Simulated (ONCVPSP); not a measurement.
Scattering properties, ONCV potential for erbium

- Element: erbium
- Generator: ONCVPSP 4.0.1
- Type: optimised norm-conserving Vanderbilt (ONCV)
- Functional: PBEsol
- Relativity: scalar-relativistic
- Frozen core: [Kr] 4d10
- Valence charge: 22
- Reference configuration: 4f12 5s2 5p6 6s2
- Partial waves: 5s+6s: rc 2.15 bohr, ncon 5, nbas 8, qcut 4.7 1/bohr, 3 projectors, debl 0.6 Ha; 5p: rc 1.85 bohr, ncon 4, nbas 8, qcut 7.5 1/bohr, 2 projectors, debl 1.7 Ha; d scattering state at 0.09 Ha: rc 1.85 bohr, ncon 4, nbas 8, qcut 5.2 1/bohr, 2 projectors, debl 2.8 Ha; 4f: rc 1.00 bohr, ncon 3, nbas 7, qcut 19.8 1/bohr, 1 projector
- Local potential: polynomial inside 0.70 bohr (lpopt 1, dvloc0 0 Ha)
- Core correction: Teter function fitted to the true core (icmod 2), fcfact 0.3

In the d channel the program set the typed energies aside and used 0.050, 2.850 Ha.

The phase is arctan(r·R′/R) of the radial function R(r), unwrapped; energies in Ha, scanned from -3 to 5 Ha. A pole is an energy at which the radial function vanishes at the test radius. The pseudo phase is shifted by a multiple of π to meet the all-electron one at the reference energy, and phase errors are pseudo minus all-electron; the curves can meet again beyond the range given. Levels narrower than the energy grid can be missing from the lists of poles.

Q: For each channel, where are the poles, and over which energies does the pseudopotential scatter like the atom?

A:

| channel | radius (bohr) | reference energy (Ha) | poles, all-electron | poles, pseudo | unbroken range about the reference energy with phases within 0.05 rad | phase error 1 Ha above the reference energy (rad) |
| --- | --- | --- | --- | --- | --- | --- |
| s | 2.18 | -0.14 | -1.72, 3.63 | -1.72, 3.63 | the whole range | +0.000 |
| p | 1.87 | -0.97 | -0.06 | -0.06 | the whole range | +0.000 |
| d | 1.87 | 0.05 | 1.96 | 1.96 | below 4.6 | -0.000 |
| f | 1.01 | -0.12 | 1.48 | 1.53 | below 4.1 | +0.004 |

Note: ghosts flagged at negative energy: s at -175.8 eV, p at -18.5 eV; GHOST(+) flagged for d at 204.0 eV. A true bound ghost makes a file unfit for plane-wave use.

Phases in the s channel:

| E (Ha) | all-electron | pseudo |
| --- | --- | --- |
| -2.98 | 1.230 | 1.230 |
| -2.76 | 1.175 | 1.175 |
| -2.54 | 1.072 | 1.072 |
| -2.32 | 0.792 | 0.792 |
| -2.10 | -0.490 | -0.490 |
| -1.88 | -1.400 | -1.400 |
| -1.66 | -1.612 | -1.612 |
| -1.44 | -1.710 | -1.710 |
| -1.22 | -1.778 | -1.778 |
| -1.00 | -1.837 | -1.837 |
| -0.78 | -1.899 | -1.899 |
| -0.56 | -1.972 | -1.972 |
| -0.34 | -2.069 | -2.069 |
| -0.12 | -2.209 | -2.209 |
| 0.10 | -2.430 | -2.430 |
| 0.32 | -2.791 | -2.791 |
| 0.54 | -3.294 | -3.294 |
| 0.76 | -3.759 | -3.759 |
| 0.98 | -4.063 | -4.063 |
| 1.20 | -4.247 | -4.247 |
| 1.42 | -4.365 | -4.365 |
| 1.64 | -4.445 | -4.445 |
| 1.86 | -4.503 | -4.503 |
| 2.08 | -4.548 | -4.547 |
| 2.30 | -4.583 | -4.583 |
| 2.52 | -4.612 | -4.612 |
| 2.74 | -4.637 | -4.636 |
| 2.96 | -4.658 | -4.658 |
| 3.18 | -4.677 | -4.677 |
| 3.40 | -4.695 | -4.695 |
| 3.62 | -4.712 | -4.712 |
| 3.84 | -4.728 | -4.728 |
| 4.06 | -4.744 | -4.743 |
| 4.28 | -4.759 | -4.759 |
| 4.50 | -4.776 | -4.776 |
| 4.72 | -4.794 | -4.793 |
| 4.94 | -4.813 | -4.812 |

Cost: the ONCVPSP run behind this took 6.2 s of wall time on one thread (processor not recorded).
